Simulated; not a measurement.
Question: The mean radii <r> (bohr) of the occupied orbitals of an atom or ion are listed with their occupations. Method: Dirac Kohn-Sham, BLYP, spin-unpolarised, spherical densities, finite nucleus; Fermi nuclear charge, rms radius of each element as measured or else 0.836 A^(1/3) + 0.57 fm; computed with a radial shooting solver on a logarithmic mesh with Libxc functionals.

| orbital | occ. | <r> |
|---|---|---|
| 1s1/2 | 2 | 0.008990 |
| 2s1/2 | 2 | 0.03680 |
| 2p1/2 | 2 | 0.02800 |
| 2p3/2 | 4 | 0.04237 |
| 3s1/2 | 2 | 0.09839 |
| 3p1/2 | 2 | 0.09028 |
| 3p3/2 | 4 | 0.1159 |
| 3d3/2 | 4 | 0.09850 |
| 3d5/2 | 6 | 0.1053 |
| 4s1/2 | 2 | 0.2113 |
| 4p1/2 | 2 | 0.2060 |
| 4p3/2 | 4 | 0.2522 |
| 4d3/2 | 4 | 0.2431 |
| 4d5/2 | 6 | 0.2549 |
| 4f5/2 | 6 | 0.2337 |
| 4f7/2 | 8 | 0.2392 |
| 5s1/2 | 2 | 0.4150 |
| 5p1/2 | 2 | 0.4190 |
| 5p3/2 | 4 | 0.5071 |
| 5d3/2 | 4 | 0.5307 |
| 5d5/2 | 6 | 0.5555 |
| 6s1/2 | 2 | 0.8249 |
| 6p1/2 | 2 | 0.8670 |
| 5f5/2 | 6 | 0.6200 |
| 5f7/2 | 8 | 0.6344 |
| 6p3/2 | 4 | 1.080 |
| 6d3/2 | 4 | 1.301 |
| 6d5/2 | 6 | 1.384 |
| 7s1/2 | 1 | 1.857 |
| 7p1/2 | 2 | 2.138 |
| 7p3/2 | 3 | 2.914 |
| 7d3/2 | 1 | 7.286 |

Name the element and its charge. Open shells, if any, fill j = l - 1/2 first.

Answer: Z = 117, tennessine, charge 0: Ts in [Rn] 5f14 6d10 7s1 7p5 7d1. The 1s radius gives Z: for a bare nucleus <r> = (2 gamma + 1)/(2Z) with gamma = sqrt(1 - (Z/c)^2), 0.008723 bohr for Z = 117, and screening makes it slightly larger (0.008990 here). The occupations add up to 117, and the charge is Z minus that.

Run time: the run behind this took 0.21 s of wall time on one thread (processor not recorded).
